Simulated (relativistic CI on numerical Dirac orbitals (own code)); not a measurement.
## Radial parameters of Rg66+

Method of calculation: Dirac-Coulomb-Breit CI, KLI orbitals optimised for each configuration, a model potential for QED, unscaled Slater integrals (own radial code, finite nucleus).

Slater integrals F^k, G^k are unscaled and averaged over j, outside the closed core [Ar] 3d10; ζ comes from projecting the Hamiltonian with its Breit term on Σ l·s of the shell.

- 4s²4p⁶4d⁹: ζ(4d) = 464890 cm⁻¹; <r>(4d) = 0.242, <r^2>(4d) = 0.06721 (bohr units).
- 4s²4p⁶4d⁸4f: F^2(4d,4d) = 409020, F^4(4d,4d) = 278350, ζ(4d) = 464520, F^2(4d,4f) = 414760, F^4(4d,4f) = 268140, G^1(4d,4f) = 396620, G^3(4d,4f) = 281550, G^5(4d,4f) = 209350, ζ(4f) = 104610 cm⁻¹; <r>(4d) = 0.2422, <r^2>(4d) = 0.06728, <r>(4f) = 0.2213, <r^2>(4f) = 0.05527 (bohr units).
- 4s²4p⁵4d¹⁰: ζ(4p) = 4.4515e+06 cm⁻¹; <r>(4p) = 0.238, <r^2>(4p) = 0.06477 (bohr units).

Task: Give the Racah parameters of the d shell in 4s²4p⁶4d⁸4f.

Result: B = F²/49 − 5F⁴/441 = 5192 cm⁻¹ and C = 35F⁴/441 = 22091 cm⁻¹.

Averages of the first 10 configurations, taken without configuration mixing, which lowers the lowest level and can move excited configurations by several eV; other configurations of the list can lie among them:

```json
{"Configuration": "4s²4p⁶4d⁹", "Parity": "even", "States": "10", "Average energy above the lowest level (eV)": "59.9"}
{"Configuration": "4s²4p⁶4d⁸4f", "Parity": "odd", "States": "630", "Average energy above the lowest level (eV)": "528.5"}
{"Configuration": "4s²4p⁵4d¹⁰", "Parity": "odd", "States": "6", "Average energy above the lowest level (eV)": "778.0"}
{"Configuration": "4s²4p⁵4d⁹4f", "Parity": "even", "States": "840", "Average energy above the lowest level (eV)": "1242.5"}
{"Configuration": "4s4p⁶4d¹⁰", "Parity": "even", "States": "2", "Average energy above the lowest level (eV)": "1566.3"}
{"Configuration": "4s4p⁶4d⁹4f", "Parity": "odd", "States": "280", "Average energy above the lowest level (eV)": "2030.9"}
{"Configuration": "4s²4p⁶4d⁸5s", "Parity": "even", "States": "90", "Average energy above the lowest level (eV)": "1354.2"}
{"Configuration": "4s²4p⁶4d⁷4f5s", "Parity": "odd", "States": "3360", "Average energy above the lowest level (eV)": "1821.9"}
{"Configuration": "4s²4p⁶4d⁸5p", "Parity": "odd", "States": "270", "Average energy above the lowest level (eV)": "1700.0"}
{"Configuration": "4s²4p⁶4d⁸5d", "Parity": "even", "States": "450", "Average energy above the lowest level (eV)": "2018.8"}
```

The run behind this took 1.4 s (wall time) on one thread of Intel Xeon 6975P-C (Granite Rapids). The host was shared, so the time is rough.
